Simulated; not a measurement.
Harmonic frequencies (cm⁻¹) at PBE0-D4/def2-TZVP from the program: 154, 217, 326, 453, 475, 591, 598, 641, 720, 873, 934, 988, 1035, 1117, 1205, 1218, 1244, 1318, 1396, 1460, 1478, 1514, 3047, 3080, 3110, 3145, 3878.

Each molecule was computed in one conformer, which needn't be the lowest.

Task: Which molecule is it?
A. `CC1BC1`
B. `OB1OCCS1`
C. `CC(Cl)=C(O)O`
D. `[CH3][SnH]([OH])[SH]`

Result: B.

Wall times of runs on species here: PBE0-D4/def2-TZVP vibrational analysis (4 runs), 2 to 4 min each. They ran on 2 to 4 threads of Arm Neoverse N1 or Intel Xeon Platinum 8259CL (where recorded). Some shared hosts; development build.
